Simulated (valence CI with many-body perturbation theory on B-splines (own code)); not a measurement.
## Energy levels of Ts LXXXV

Computed by relativistic CI+MBPT: five valence electrons over a frozen Dirac-Fock core [Ar] 3d10, radial functions for each j: 11 s, 11 p, 10 d, 8 f, 5 g, 2 h, with the one-electron correlation potential Σ1, the two-electron term Σ2, the three-electron term Σ3, Breit, model QED; selected CI, second order for the rest, scaled by the run's own slope (own B-spline code, finite nucleus).

The last digits are not significant, and no measured levels were compared; by estimate large intervals hold to a few tenths of a per cent, small ones and those within an open d or f shell to about a per cent. Among the levels kept, up to 2300 cm⁻¹ of a level comes from second order outside the variational space, and about a tenth of that is noise between levels of different J, which matters for small intervals. The start configuration was taken from a lighter ion of the sequence.

Levels 91 to 135 of 154, with energies above the lowest level, (4s^2 4p1/2^2 4p3/2) J=3/2. "Leading %" is the weight of the configuration and term that name the level; weights of strongly mixed levels are sums over their largest components and can fall short. In the jj column 3d3/2^4 stands for four electrons in 3d with j = 3/2.

```tsv
No.	Configuration	Term	J	E (eV)	Leading %	Leading jj	g
91	4s 4p3 4f	4G	9/2	2354.5	16	4s 4p1/2^2 4p3/2 4f5/2 (62 %)	1.161
92	4s 4p3 4f	2F	5/2	2360.4	34	4s 4p1/2^2 4p3/2 4f5/2 (87 %)	0.928
93	4s 4p3 4f	2D	3/2	2367.8	35	4s 4p1/2^2 4p3/2 4f5/2 (92 %)	0.770
94	4s 4p3 4f	2G	7/2	2373.8	21	4s 4p1/2^2 4p3/2 4f5/2 (71 %)	0.930
95	4s 4p3 4f	4G	11/2	2403.0	52	4s 4p1/2^2 4p3/2 4f7/2 (99 %)	1.261
96	4s 4p3 4f	4F	7/2	2408.5	29	4s 4p1/2^2 4p3/2 4f7/2 (97 %)	1.219
97	4s 4p3 4f	4F	9/2	2408.7	42	4s 4p1/2^2 4p3/2 4f7/2 (93 %)	1.229
98	4s2 4p 4d 4f	4I	9/2	2413.9	59	4s^2 4p1/2 4d3/2 4f5/2 (99 %)	0.804
99	4s 4p3 4f	2F	5/2	2415.8	32	4s 4p1/2^2 4p3/2 4f7/2 (97 %)	1.066
100	4s 4p3 4f	2D	3/2	2426.9	45	4s 4p1/2^2 4p3/2 4f7/2 (97 %)	0.835
101	4s2 4p 4d 4f	4G	5/2	2431.4	40	4s^2 4p1/2 4d3/2 4f5/2 (98 %)	0.789
102	4s 4p3 4f	2F	7/2	2433.5	37	4s 4p1/2^2 4p3/2 4f7/2 (90 %)	1.090
103	4s 4p3 4f	2G	9/2	2434.1	37	4s 4p1/2^2 4p3/2 4f7/2 (95 %)	1.118
104	4s2 4p 4d 4f	4H	7/2	2436.5	47	4s^2 4p1/2 4d3/2 4f5/2 (97 %)	0.805
105	4s 4p3 4f	2D	5/2	2440.6	34	4s 4p1/2^2 4p3/2 4f7/2 (94 %)	1.174
106	4s2 4p 4d 4f	2D	3/2	2442.2	40	4s^2 4p1/2 4d3/2 4f5/2 (98 %)	0.828
107	4s2 4p 4d 4f	2P	1/2	2460.3	43	4s^2 4p1/2 4d3/2 4f5/2 (99 %)	0.955
108	4s2 4p 4d 4f	2G	7/2	2462.0	39	4s^2 4p1/2 4d3/2 4f5/2 (95 %)	0.839
109	4s2 4p 4d 4f	2F	5/2	2475.3	40	4s^2 4p1/2 4d3/2 4f5/2 (95 %)	0.842
110	4s2 4p 4d 4f	2D	3/2	2475.7	42	4s^2 4p1/2 4d3/2 4f5/2 (95 %)	0.820
111	4s2 4p3	2P°	3/2	2486.4	50	4s^2 4p3/2^3 (99 %)	1.314
112	4s2 4p 4d 4f	2H	9/2	2500.8	27	4s^2 4p1/2 4d3/2 4f7/2 (99 %)	1.012
113	4s2 4p 4d 4f	4G	7/2	2502.4	25	4s^2 4p1/2 4d3/2 4f7/2 (98 %)	1.063
114	4s2 4p 4d 4f	4D	5/2	2507.2	26	4s^2 4p1/2 4d3/2 4f7/2 (98 %)	1.162
115	4s2 4p 4d 4f	2I	11/2	2509.5	32	4s^2 4p1/2 4d3/2 4f7/2 (98 %)	0.993
116	4s2 4p 4d 4f	4P	3/2	2512.0	30	4s^2 4p1/2 4d3/2 4f7/2 (98 %)	1.431
117	4s2 4p 4d 4f	2F	7/2	2538.5	34	4s^2 4p1/2 4d3/2 4f7/2 (94 %)	1.107
118	4s2 4p 4d 4f	2G	9/2	2541.8	25	4s^2 4p1/2 4d3/2 4f7/2 (77 %)	1.102
119	4s 4p2 4d2	4F	9/2	2542.7	20	4s 4p1/2^2 4d5/2^2 (79 %)	1.229
120	4s2 4p 4d 4f	2D	5/2	2546.9	32	4s^2 4p1/2 4d3/2 4f7/2 (91 %)	1.216
121	4s 4p2 4d2	2D	5/2	2553.0	22	4s 4p1/2^2 4d5/2^2 (92 %)	1.327
122	4s 4p2 4d2	2F	7/2	2564.6	27	4s 4p1/2^2 4d5/2^2 (96 %)	1.088
123	4s 4p2 4d2	2D	3/2	2565.2	27	4s 4p1/2^2 4d5/2^2 (97 %)	1.044
124	4s 4p2 4d2	4P	1/2	2574.2	41	4s 4p1/2^2 4d5/2^2 (98 %)	1.951
125	4s 4p2 4d 4f	4H°	7/2	2640.9	45	4s 4p1/2^2 4d3/2 4f5/2 (100 %)	0.684
126	4s 4p2 4d 4f	4F°	3/2	2651.7	40	4s 4p1/2^2 4d3/2 4f5/2 (99 %)	0.579
127	4s 4p2 4d 4f	4H°	9/2	2652.2	22	4s 4p1/2^2 4d3/2 4f5/2 (99 %)	0.959
128	4s2 4p 4d 4f	4H	9/2	2655.2	31	4s^2 4p1/2 4d5/2 4f5/2 (99 %)	0.968
129	4s 4p2 4d 4f	4F°	5/2	2655.7	20	4s 4p1/2^2 4d3/2 4f5/2 (99 %)	1.035
130	4s2 4p 4d 4f	4G	7/2	2655.9	29	4s^2 4p1/2 4d5/2 4f5/2 (99 %)	0.975
131	4s2 4p 4d 4f	4F	5/2	2658.0	32	4s^2 4p1/2 4d5/2 4f5/2 (99 %)	0.938
132	4s2 4p 4d 4f	4F	3/2	2662.7	32	4s^2 4p1/2 4d5/2 4f5/2 (99 %)	0.894
133	4s 4p2 4d 4f	4G°	5/2	2666.1	40	4s 4p1/2^2 4d3/2 4f5/2 (99 %)	0.678
134	4s2 4p 4d 4f	2I	11/2	2667.2	40	4s^2 4p1/2 4d5/2 4f5/2 (97 %)	0.993
135	4s2 4p 4d 4f	4D	1/2	2667.2	74	4s^2 4p1/2 4d5/2 4f5/2 (99 %)	0.207
```

Where two levels of one J and parity lie close, their mixing, g and order are uncertain.

The calculation behind this took 4.7 min of wall time on one thread of Arm Neoverse V1. The host was shared with other jobs.
